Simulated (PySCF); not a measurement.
Compound: SiHMe2(N(SiMe3)2), C8H25NSi3.
InChI=1S/C8H25NSi3/c1-10(2)9(11(3,4)5)12(6,7)8/h10H,1-8H3

The closed-shell ground state was solved at several levels (PySCF, density fitting, gas phase, non-relativistic). The structure is a single PBE0-D3(BJ)/def2-SVP conformer in the gas phase; no vibrational or solvent corrections.

```csv
level,basis functions,HOMO (eV),LUMO (eV),gap (eV),dipole (D)
B3LYP/def2-SVPD,452,-6.57,0.13,6.70,0.47
PBE0/pcSseg-1,350,-6.81,0.84,7.65,0.48
```

Task: What might B3LYP/pcSseg-1 (350 basis functions) give for the same quantities?

Result: HOMO -6.58 eV, LUMO 0.56 eV, gap 7.14 eV, dipole 0.47 D.

Task: Over all these levels, which gives the widest orbital gap and which the narrowest?

Result: PBE0/pcSseg-1 (global hybrid, 25 % exact exchange) has the widest, 7.65 eV, and B3LYP/def2-SVPD (global hybrid, 20 % exact exchange) the narrowest, 6.70 eV. Functional and basis both differ between the two, so the spread mixes both effects.

Task: How far do the dipole and the HOMO energy spread over the levels?

Result: The dipole runs from 0.47 to 0.48 D (mean 0.47 D) and the HOMO from -6.81 to -6.57 eV.

Wall times with 37 atoms in the input: B3LYP/pcSseg-1 NMR shielding, 65 s; PBE0/pcSseg-1 NMR shielding, 85 s; TDDFT B3LYP/def2-SVPD, 2.5 min. They ran on 2 threads of Intel Xeon 6975P-C. Each time covers all that its run computed. The hosts were shared, so the times are rough.
